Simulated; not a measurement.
Results of a calculation; reference values are marked as such.
Species: the berkelium ion Bk2+. Configuration: [Xe] 4f14 5d10 5f9.5 6s1.5 6p6 (fractional occupations, a model configuration).

Code: a radial shooting solver on a logarithmic mesh with Libxc functionals. Model: scalar-relativistic Kohn-Sham, exchange-only r2SCAN, spin-polarised, spherical densities, finite nucleus; open shells are filled with parallel spins first (spin-orbit coupling, left out, can overturn this in heavy ions); meta-GGA in the generalised Kohn-Sham scheme; Fermi nuclear charge, rms radius 5.82 fm (estimated from 0.836 A^(1/3) + 0.57 fm).

Energy parts (hartree):
total: -32044.2867
kinetic: 38546.4829
electron-nucleus: -81870.6226
Hartree: 11793.5788
exchange: -513.7259

Orbitals (lengths in bohr, moments of r in powers of bohr; <r^-3> diverges for s and p1/2; r(90%) holds 90 % of the orbital's charge):
| orbital | occ. | eigenvalue (hartree) | r(90%) | <r^-3> | <r> |
|---|---|---|---|---|---|
| 1s up | 1 | -4858.859 | 0.0235 | - | 0.01260 |
| 1s down | 1 | -4858.857 | 0.0235 | - | 0.01260 |
| 2s up | 1 | -929.2159 | 0.0828 | - | 0.05283 |
| 2s down | 1 | -929.2154 | 0.0828 | - | 0.05283 |
| 2p up | 3 | -757.0898 | 0.0819 | 59730 | 0.04999 |
| 2p down | 3 | -757.0890 | 0.0819 | 59730 | 0.04999 |
| 3s up | 1 | -239.4991 | 0.201 | - | 0.1364 |
| 3s down | 1 | -239.4687 | 0.201 | - | 0.1364 |
| 3p up | 3 | -192.1543 | 0.212 | 14820 | 0.1419 |
| 3p down | 3 | -192.1222 | 0.212 | 14830 | 0.1419 |
| 3d up | 5 | -154.2099 | 0.200 | 1560 | 0.1295 |
| 3d down | 5 | -154.1853 | 0.200 | 1561 | 0.1295 |
| 4s up | 1 | -63.53822 | 0.419 | - | 0.2937 |
| 4s down | 1 | -63.52192 | 0.420 | - | 0.2937 |
| 4p up | 3 | -48.04980 | 0.459 | 4013 | 0.3183 |
| 4p down | 3 | -48.03841 | 0.459 | 4011 | 0.3184 |
| 4d up | 5 | -33.52341 | 0.486 | 389.7 | 0.3296 |
| 4d down | 5 | -33.50930 | 0.486 | 389.4 | 0.3296 |
| 4f up | 7 | -18.58224 | 0.495 | 88.76 | 0.3216 |
| 4f down | 7 | -18.55497 | 0.494 | 88.74 | 0.3215 |
| 5s up | 1 | -14.82505 | 0.852 | - | 0.6048 |
| 5s down | 1 | -14.73314 | 0.849 | - | 0.6030 |
| 5p up | 3 | -9.96461 | 0.969 | 983.5 | 0.6825 |
| 5p down | 3 | -9.83834 | 0.965 | 995.4 | 0.6799 |
| 5d up | 5 | -5.07948 | 1.15 | 79.93 | 0.7922 |
| 5d down | 5 | -4.92281 | 1.15 | 81.15 | 0.7888 |
| 5f up | 7 | -0.65190 | 1.95 | 8.959 | 1.209 |
| 5f down | 2.5 | -0.49786 | 2.11 | 8.562 | 1.273 |
| 6s up | 1 | -2.57967 | 1.90 | - | 1.332 |
| 6s down | 0.5 | -2.42136 | 1.93 | - | 1.353 |
| 6p up | 3 | -1.42215 | 2.39 | 154.5 | 1.656 |
| 6p down | 3 | -1.31704 | 2.47 | 141.0 | 1.701 |
| 6d up | 0 | -0.44907 | 4.10 | 5.593 | 2.679 |
| 6d down | 0 | -0.41214 | 4.38 | 4.620 | 2.843 |
| 7s up | 0 | -0.50946 | 4.90 | - | 3.418 |
| 7s down | 0 | -0.48805 | 5.06 | - | 3.522 |

The highest occupied level is 5f down at -13.547 eV. The configuration is held as typed, so some empty levels lie below it. The electron density at the nucleus is 1.054e+07 e/bohr^3 (large components only).

Time and hardware: the calculation behind this took 0.35 s of wall time on one thread (processor not recorded).
